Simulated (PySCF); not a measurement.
# Substituent effects on chemical shifts

Parent skeleton `[CH3:1][O:2][CH2:3][SiH2:4][SiH3:5]`; one hydrogen on atom 5 is replaced by X. Hydrogens on one atom are averaged.

PySCF calculation with structure optimised with GFN2-xTB and NMR shieldings at PBE0/pcSseg-1/GIAO; non-relativistic, no solvent, rapidly exchanging positions averaged, single conformer.

Shifts are taken against calculated references (same method and geometry level): 13C, 29Si, 1H vs TMS; H2O for 17O.

Parent (X = H): C1 65.4, O2 15.4, C3 63.1, Si4 -73.5, Si5 -118.7, H(C1) 3.53, H(C3) 3.32, H(Si4) 3.99, H(Si5) 3.40 ppm. Effects are Δδ = δ(X) − δ(H), positive for deshielding.

Task: Order these by the shift of H(Si5), most shielded first.
A. X = propynyl
B. X = cPr
C. X = Cl
D. X = 2-furyl
E. X = CH2Cl

Result: B (+0.41 ppm), E (+0.77 ppm), A (+0.96 ppm), D (+1.17 ppm), C (+1.91 ppm).

Experimental scales use liquid or dissolved standards, which lie at an offset from isolated H2O (liquid H2O: subtract about 36 ppm).

Time and hardware: 10 timed runs behind this (PBE0/pcSseg-1 NMR shielding; inputs of 15 to 22 atoms) took 12 s to 1.8 min of wall time each (median 73 s), on one thread of Arm Neoverse N1 (where recorded). Some hosts were shared with other jobs, which can slow a run.
